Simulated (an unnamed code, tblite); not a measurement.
Removing and adding an electron: cis-RuBr2(CO)4 (RuC4Br2O4). Total charge 0; singlet. Geometry: PBE-D4/def2-SVP. The unnamed code, gas phase; energy differences of separate SCF runs; the oxidised species was run as a doublet alone; the reduced species was run as a doublet alone.

```
atom   x (Å)   y (Å)   z (Å)
 Ru1   0.119   0.026   0.040
 Br2   1.210   2.034   1.223
  C3  -0.607  -1.502  -0.833
  O4  -1.039  -2.431  -1.363
 Br5   2.347  -1.260  -0.008
  C6  -1.487   1.045   0.118
  O7  -2.455   1.670   0.169
  C8   0.790   0.871  -1.600
  O9   1.243   1.373  -2.526
 C10  -0.046  -0.709   1.855
 O11  -0.075  -1.118   2.925
```

In the def2 sets Ru takes a core potential; there is no spin–orbit coupling. The xTB rows come from tblite. HSE06 is defined as in plane-wave codes, on full-range PBE exchange. HOMO above LUMO, or a gap near zero within one spin, warns that the state may not be the lowest or that an electron is smeared out.

```
                level  −HOMO (eV)  vertical IE (eV)  −LUMO (eV)  vertical EA (eV)  HOMO–LUMO gap (eV)  IE − EA (eV)                                                                   remarks
             GFN1-xTB       11.84             14.88        9.62              6.94                2.22          7.94                                                                         –
             GFN2-xTB       11.25             13.85        9.47              7.01                1.78          6.85                                                                         –
LDA (SPW92)/def2-TZVP        6.64                 –        4.00              1.68                2.64             –                                              HOMO above zero (-1 doublet)
     PBE-D4/def2-TZVP        6.43                 –        3.71              1.45                2.72             –                                              HOMO above zero (-1 doublet)
  r2SCAN-D4/def2-TZVP        6.73              9.29        3.65              1.45                3.08          7.83  HOMO above zero (-1 doublet), gap within one spin near zero (+1 doublet)
    PBE0-D4/def2-TZVP        7.59              9.35        2.82              1.33                4.77          8.03                                              HOMO above zero (-1 doublet)
 r2SCAN0-D4/def2-TZVP        7.80              9.49        2.80              1.36                5.00          8.13                                              HOMO above zero (-1 doublet)
   HSE06-D4/def2-TZVP        7.20              9.33        3.20              1.33                4.00          8.00                                              HOMO above zero (-1 doublet)
```

Run but left out: LDA (SPW92)/def2-TZVP, PBE-D4/def2-TZVP (charge +1 doublet: an occupied level 0.05 to 0.07 eV above an empty one).   A HOMO above zero means that the electron is unbound at that level or that self-interaction error raises the level; the energy of removing that electron tells which. Raw xTB energy differences between charge states are shifted by several eV; the methods need an empirical correction for them. Sets without diffuse functions give affinities that are too small.

Time and hardware: timed runs behind this (inputs of 11 atoms) on AMD EPYC 7R13, plus one NVIDIA H100 GPU. For example: PBE-D4/def2-TZVP single point in the unnamed code (2 runs), 3.1 to 7.5 s each on one NVIDIA H100 GPU, with 2 threads; r2SCAN0-D4/def2-TZVP single point in the unnamed code (3 runs), 4.9 to 12 s each on one NVIDIA H100 GPU, with 2 threads; r2SCAN-D4/def2-TZVP single point in the unnamed code (3 runs), 3.3 to 16 s each on one NVIDIA H100 GPU, with 2 threads; PBE0-D4/def2-TZVP single point in the unnamed code (3 runs), 6 to 24 s each on one NVIDIA H100 GPU, with 2 threads. Each time covers all that its run computed. The hosts and some GPUs were shared, so the times are rough. The unnamed code was a development build.
